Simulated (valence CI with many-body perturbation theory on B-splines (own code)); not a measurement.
## Valence orbitals of Fr XLVII

Method: relativistic CI+MBPT: five valence electrons over a frozen Dirac-Fock core [Kr], radial functions for each j: 7 s, 7 p, 8 d, 6 f, 4 g, 1 h, with the one-electron correlation potential Σ1, the two-electron term Σ2, the three-electron term Σ3, Breit, model QED; selected CI, second order for the rest (own B-spline code, finite nucleus).

The last digits are not significant, and no measured levels were compared; by estimate large intervals hold to a few tenths of a per cent, small ones and those within an open d or f shell to about a per cent. The list stops below the first excitations out of the core. Only levels of the ground parity were solved; by the run's estimate the other parity begins above the list, which can be wrong where configurations are misplaced.

These are the spectroscopic orbitals of the CI (the correlating ones are not listed), shaped by the core and the other valence electrons. h is the expectation value of the core's Dirac-Fock operator, without the valence repulsion; Σ1 is computed up to l = 3 at one energy for each symmetry, that of its lowest orbital but kept below the first core excitation, so for empty shells it is not the orbital's own correlation shift; Breit and QED include the response of the core.

```csv
Orbital,h (hartree),Σ1 (cm⁻¹),Breit (cm⁻¹),QED (cm⁻¹),⟨r⟩ (bohr)
5s1/2,-70.914,-12127,10070,7651,0.5651
6s1/2,-46.418,-4884,5360,4140,0.8623
7s1/2,-32.775,-2559,3120,2460,1.225
5p1/2,-68.435,-12434,15417,610,0.5683
6p1/2,-45.068,-5151,8403,343,0.8709
7p1/2,-31.961,-2738,4935,208,1.240
5p3/2,-64.849,-10410,8312,1125,0.6024
6p3/2,-43.148,-4515,4635,634,0.9113
7p3/2,-30.81,-2448,3114,386,1.287
4d3/2,-101.92,-24496,16653,-1362,0.3332
5d3/2,-61.055,-11804,7296,-487,0.5970
6d3/2,-41.074,-5429,3957,-254,0.9206
4d5/2,-100.22,-23280,10304,-495,0.3402
5d5/2,-60.293,-11528,4607,-121,0.6055
6d5/2,-40.656,-5277,2521,-57.2,0.9308
4f5/2,-91.004,-48859,5422,-1271,0.3101
5f5/2,-56.31,-11491,2479,-468,0.5899
4f7/2,-90.513,-41770,1496,-919,0.3130
5f7/2,-56.08,-11000,825,-315,0.5930
5g7/2,-53.118,,-85.2,-221,0.5497
5g9/2,-53.034,,-510,-157,0.5512
```

Among the shells of the start configuration 4d5, Σ1 is largest in size for 4d3/2, where it is 0.11 % of h.

Lowest root of each symmetry, sizes in configuration state functions:

```tsv
J	Parity	Roots	Reference	Variational	Second order	Change by selected CI (cm⁻¹)	Change by second order (cm⁻¹)
1/2	even	4	77	21596	181073	-10854	-23
3/2	even	7	141	25847	419180	-9690	-70
5/2	even	10	183	26975	547564	-9555	-117
7/2	even	7	192	24692	626843	-9476	-206
9/2	even	5	181	24794	551241	-10033	-213
11/2	even	3	150	25009	401413	-9671	-74
13/2	even	1	112	20235	402628	-9721	-30
```

Run time: the calculation behind this needed 3.9 min of wall time on one thread of Arm Neoverse V2. The host was shared with other jobs, which can slow a run.
